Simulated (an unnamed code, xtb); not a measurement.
**Two structures of CH2ClGeSi+**

Structure X is a singlet given by its coordinates and structure Y is `Cl[SiH+][CH]=[Ge]`, a singlet. Both are isolated ions in the gas phase, relaxed with r2SCAN-D4/def2-SVP; the shapes shown needn't be the lowest conformers.

X (Å):

```tsv
atom	x (Å)	y (Å)	z (Å)
C	0.2574	0.1661	1.0953
Cl	-2.4078	0.9295	0.4263
Ge	-1.3389	-0.4922	2.0854
Si	-0.3893	0.4802	-0.6498
H	1.2274	-0.3404	1.2327
H	0.3220	1.1931	1.5300
```

Close contacts (Å): C1–Ge3 1.99, C1–Si4 1.89, Cl2–Ge3 2.43, Cl2–Si4 2.33, C1–H5 1.10, C1–H6 1.12.

Y (Å):

```xyz
6

C     0.5066    0.0530    0.9323
Cl   -2.4784    0.3622    2.1740
Ge    1.1099   -1.0067    2.3204
Si   -1.0940    0.7286    0.7605
H    -1.5767    1.5745   -0.3467
H     1.2130    0.2972    0.1168
```

Estimate E(Y) − E(X) at the level CCSD(T)/def2-TZVP.

Too close to call at this level: CCSD(T)/def2-TZVP gives E(Y) − E(X) = +0.025 eV.

The same difference at several levels:

| level | geometry | E(Y) − E(X) (eV) | departure from the last row (eV) | job, with rough time for the two |
| --- | --- | --- | --- | --- |
| r2SCAN-D4/def2-SVP | r2SCAN-D4/def2-SVP | +0.015 | −0.010 | optimisation, 32 s |
| HF/def2-TZVP | r2SCAN-D4/def2-SVP | −0.254 | −0.280 | part of the CCSD(T) run |
| MP2/def2-TZVP | r2SCAN-D4/def2-SVP | −0.111 | −0.137 | part of the CCSD(T) run |
| CCSD(T)/def2-TZVP | r2SCAN-D4/def2-SVP | +0.025 |  | single point, 96 s |

The largest departure from CCSD(T)/def2-TZVP is that of HF/def2-TZVP, 0.280 eV. Levels run at GFN2-xTB geometries aren't shown.

With harmonic frequencies from r2SCAN-D4/def2-SVP (ideal gas, rigid rotor, one conformer each, 298.15 K, 1 atm): on the last row, ΔE + ΔZPE = −0.029 eV. A mode under 50 cm⁻¹ makes harmonic enthalpies and free energies unreliable, so none is given.

The correlated steps freeze 20 core orbitals; the filled d shell of Ge is correlated, in a basis made for valence electrons. Programs: unnamed code; the last row on 2 threads of Arm Neoverse V2 on a shared host.
